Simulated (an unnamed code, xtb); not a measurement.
One start relaxed at several levels (xtb for GFN2-xTB, else the unnamed code in def2-TZVP; the unnamed code runs restricted): [Al(Et)2]+, ligands placed rigidly round Al1: linear.

```xyz
15

Al    -0.0692    -0.1417     0.1704
C      0.5434     1.1567     1.5371
C      2.0907     1.2277     1.6191
H      0.1371     0.8798     2.5259
H      0.1413     2.1590     1.3040
H      2.5298     1.5403     0.6720
H      2.5215     0.2648     1.8929
H      2.3779     1.9525     2.3787
C     -0.6815    -1.4397    -1.1958
C     -1.9700    -0.9745    -1.9231
H     -0.8659    -2.4159    -0.7124
H      0.1198    -1.6057    -1.9383
H     -1.8171    -0.0315    -2.4472
H     -2.7984    -0.8475    -1.2263
H     -2.2595    -1.7243    -2.6570
```
Charge +1, spin multiplicity 1.

Bonds are judged by distance (1.2 times the sum of covalent radii, 1.32 for bridging hydrogen, 1.5 where pieces are held stiffly; atoms across a flat four-ring of two O, N, S or halogen bridges, and doubly bridged s-block atoms, are not joined).

```
level                                                        first stationary point  lowering from it (kcal/mol)     final structure  point group  Al–C bonds (Å)  C–C bonds (Å)   C–H bonds (Å)  lowest mode (cm⁻¹)  rough cost (core-s, shared machine)
------------  ---------------------------------------------------------------------  ---------------------------  ------------------  -----------  --------------  -------------  --------------  ------------------  -----------------------------------
GFN2-xTB                                                                    minimum                          0.0  same bonds, linear           C2           1.981          1.550  1.088 to 1.105                  27                                    -
PBE           very flat minimum (lowest mode 8i cm⁻¹; its symmetry is not resolved)                          0.0  same bonds, linear           C2           1.943          1.544  1.098 to 1.105                  8i                                  500
B3LYP (VWN5)  very flat minimum (lowest mode 7i cm⁻¹; its symmetry is not resolved)                          0.0  same bonds, linear           C2           1.936          1.545  1.091 to 1.096                  7i                                  800
```
